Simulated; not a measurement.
Reactions of `[CH3][AlH][SiH2][AlH2]`.

Isolated molecules relaxed with PBE0-D4/def2-TZVP; ΔE leaves out vibrations. CCSD(T)/CBS is the MP2 limit (def2-TZVPP, def2-QZVPP) plus CCSD(T) − MP2 in def2-TZVPP, frozen cores. This one scheme is used for every species. Functionals use def2-TZVPP. def2 core potentials past Kr. For I, Te outer-core shells are correlated without core-valence functions, which leaves a few kJ/mol of doubt a bond. Each species was taken in one conformer, which may not be the lowest. Close contacts that the SMILES don't draw, and that count in the energies: H···Al 1.82 Å in `[AlH2][SiH2][O][AlH][SiH3]`; Al···Te 2.86 Å in `O=C[Te][SiH2][AlH2]`.

```json
{"reaction": "`[CH3][AlH][SiH2][AlH2]` + `COC=N` → `[CH3][AlH][CH]=N` + `CO[SiH2][AlH2]`", "CCSD(T)/CBS(def2) (kJ/mol)": "-36"}
{"reaction": "`[CH3][AlH][SiH2][AlH2]` + H₂S → `[CH3][AlH][SH]` + `[AlH2][SiH3]`", "CCSD(T)/CBS(def2) (kJ/mol)": "-102"}
{"reaction": "`[CH3][AlH][SiH2][AlH2]` + `[OH][AlH][SiH3]` → `[AlH2][SiH2][O][AlH][SiH3]` + `[CH3][AlH2]`", "CCSD(T)/CBS(def2) (kJ/mol)": "-121"}
{"reaction": "`[CH3][AlH][SiH2][AlH2]` + H₂O → `[CH3][AlH][OH]` + `[AlH2][SiH3]`", "CCSD(T)/CBS(def2) (kJ/mol)": "-120"}
{"reaction": "`[CH3][AlH][SiH2][AlH2]` + `N[SiH3]` → `[AlH2][NH][SiH3]` + `[CH3][AlH][SiH3]`", "CCSD(T)/CBS(def2) (kJ/mol)": "-89"}
{"reaction": "`[CH3][AlH][SiH2][AlH2]` → `C[SiH2][AlH][AlH2]`", "CCSD(T)/CBS(def2) (kJ/mol)": "?"}
{"reaction": "`[CH3][AlH][SiH2][AlH2]` + `FI` → `F[SiH2][AlH2]` + `[CH3][AlH][I]`", "CCSD(T)/CBS(def2) (kJ/mol)": "-417"}
{"reaction": "`[CH3][AlH][SiH2][AlH2]` + `C=O` → `[CH3][AlH][CH]=O` + `[AlH2][SiH3]`", "CCSD(T)/CBS(def2) (kJ/mol)": "?"}
{"reaction": "`[CH3][AlH][SiH2][AlH2]` + `O[SiH3]` → `[AlH2][SiH2]O[SiH3]` + `[CH3][AlH2]`", "CCSD(T)/CBS(def2) (kJ/mol)": "?"}
{"reaction": "`[CH3][AlH][SiH2][AlH2]` + `O=C[TeH]` → `O=C[Te][SiH2][AlH2]` + `[CH3][AlH2]`", "CCSD(T)/CBS(def2) (kJ/mol)": "-67"}
```

(1) Fill in the missing values. (Estimate.)

Largest T1 diagnostic: 0.016, for `O=C[TeH]`.

Results:

(1) The program gave: `[CH3][AlH][SiH2][AlH2]` → `C[SiH2][AlH][AlH2]`: +24.3 kJ/mol; `[CH3][AlH][SiH2][AlH2]` + `C=O` → `[CH3][AlH][CH]=O` + `[AlH2][SiH3]`: +40.5 kJ/mol; `[CH3][AlH][SiH2][AlH2]` + `O[SiH3]` → `[AlH2][SiH2]O[SiH3]` + `[CH3][AlH2]`: -65.4 kJ/mol.

Wall times of runs on species here (2 to 13 atoms): PBE0-D4/def2-TZVPP single point (25 runs), 0.2 to 7 s each on 2 to 4 threads; CCSD(T)/def2-QZVPP single point (8 runs), 1.4 s to 6.2 min each on 2 to 4 threads, plus one NVIDIA H100 GPU for 2 of the runs; MP2/def2-QZVPP single point (17 runs), 4.3 to 42 s each on 2 to 4 threads; PBE0-D4/def2-TZVP relaxation (25 runs), 0.6 to 75 s each on 2 to 4 threads; CCSD(T)/def2-TZVPP single point (25 runs), 0.3 s to 15 min each on 2 to 4 threads; PBE0-D4/def2-TZVP vibrational analysis (23 runs), 0.8 s to 5 min each on 2 to 4 threads. They ran on various AMD EPYC, Arm Neoverse and Intel Xeon processors (where recorded). Some hosts and some GPUs were shared with other jobs. The program was a development build.
